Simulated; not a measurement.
Results of a calculation; reference values are marked as such.
U2+, 90 electrons, occupied as [Xe] 4f14 5d10 5f4 6p6 6d2 (not the ground configuration). Level of theory: scalar-relativistic Kohn-Sham, PBE, spin-unpolarised, spherical densities, point nucleus (a radial shooting solver on a logarithmic mesh with Libxc functionals).

Normalised radial functions P(r) = r R(r), r in bohr:

| r | 5d | 6p | 6d |
|---|---|---|---|
| 0.001986 | 0.0002 | 0.0065 | 0.0000 |
| 0.002735 | 0.0004 | 0.0107 | 0.0001 |
| 0.003766 | 0.0009 | 0.0176 | 0.0003 |
| 0.005186 | 0.0020 | 0.0285 | 0.0006 |
| 0.007199 | 0.0046 | 0.0457 | 0.0014 |
| 0.009914 | 0.0105 | 0.0701 | 0.0033 |
| 0.01365 | 0.0232 | 0.1021 | 0.0072 |
| 0.0188 | 0.0494 | 0.1376 | 0.0154 |
| 0.02589 | 0.0998 | 0.1632 | 0.0310 |
| 0.03566 | 0.1866 | 0.1538 | 0.0581 |
| 0.0495 | 0.3158 | 0.0769 | 0.0981 |
| 0.06817 | 0.4449 | -0.0671 | 0.1379 |
| 0.09388 | 0.4739 | -0.2063 | 0.1461 |
| 0.1293 | 0.2602 | -0.1924 | 0.0781 |
| 0.178 | -0.2169 | 0.0493 | -0.0711 |
| 0.2471 | -0.6549 | 0.3069 | -0.2025 |
| 0.3403 | -0.5170 | 0.1817 | -0.1448 |
| 0.4687 | 0.2683 | -0.2784 | 0.1119 |
| 0.6455 | 1.0691 | -0.4634 | 0.3228 |
| 0.8889 | 1.2012 | 0.0084 | 0.2113 |
| 1.234 | 0.7324 | 0.6893 | -0.2024 |
| 1.699 | 0.2645 | 0.8854 | -0.5862 |
| 2.34 | 0.0526 | 0.5891 | -0.6940 |
| 3.223 | 0.0050 | 0.2237 | -0.5239 |
| 4.438 | 0.0002 | 0.0455 | -0.2620 |
| 6.161 | 0.0000 | 0.0039 | -0.0756 |
| 8.484 | 0.0000 | 0.0001 | -0.0109 |
| 11.68 | 0.0000 | 0.0000 | -0.0006 |

5d: eigenvalue -115.37 eV, 2 radial nodes at r = 0.156, 0.427 bohr, <r> = 0.883 bohr, 90 % of the charge inside 1.28 bohr. 6p: eigenvalue -38.636 eV, 4 radial nodes at r = 0.0595, 0.169, 0.390, 0.885 bohr, <r> = 1.78 bohr, 90 % of the charge inside 2.55 bohr. 6d: eigenvalue -15.565 eV, 3 radial nodes at r = 0.155, 0.414, 1.07 bohr, <r> = 2.63 bohr, 90 % of the charge inside 3.91 bohr.

Time and hardware: the calculation behind this needed 0.15 s (wall time) on one thread (processor not recorded).
